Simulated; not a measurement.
One start relaxed at several levels (unnamed code in def2-TZVP with def2 ECPs; the program runs unrestricted): IrO, multiplicity 6.

```xyz
2

Ir    -0.0439    -0.0199    -0.9455
O      0.0439     0.0199     0.9455
```
Charge 0, spin multiplicity 6.

Bonds are judged by distance (1.2 times the sum of covalent radii, 1.32 for bridging hydrogen, 1.5 where pieces are held stiffly; atoms across a flat four-ring of two O, N, S or halogen bridges, and doubly bridged s-block atoms, are not joined).

The multiplicity alone is fixed; the levels may sit in different spatial states. CCSD(T) was run as well and is left out as doubtful (T1 = 0.067).

```tsv
level	first stationary point	lowering from it (kcal/mol)	final structure	point group	Ir–O bonds (Å)	lowest mode (cm⁻¹)	rough cost (core-s, shared machine)
PBE	minimum	0.0	same bonds	C∞v	1.837	714	10
r2SCAN	minimum	0.0	same bonds	C∞v	1.820	752	40
B3LYP (VWN5)	minimum	0.0	same bonds	C∞v	1.836	719	20
PBE0	minimum	0.0	same bonds	C∞v	?	?	20
```

### Question
Estimate the withheld PBE0 entries.

### Answer

- PBE0, Ir–O bonds (Å): 1.809
- PBE0, lowest mode (cm⁻¹): 766

Spin–orbit coupling is left out, which matters for heavy atoms.
PBE: At this level the state lies 39.1 kcal/mol above the end found at multiplicity 4.
PBE, r2SCAN: At the end point <S²> = 8.76.
r2SCAN, PBE0: At this level the state lies 33.2 kcal/mol above the end found at multiplicity 4.
B3LYP (VWN5): At this level the state lies 37.8 kcal/mol above the end found at multiplicity 4.
B3LYP (VWN5), PBE0: At the end point <S²> = 8.77.
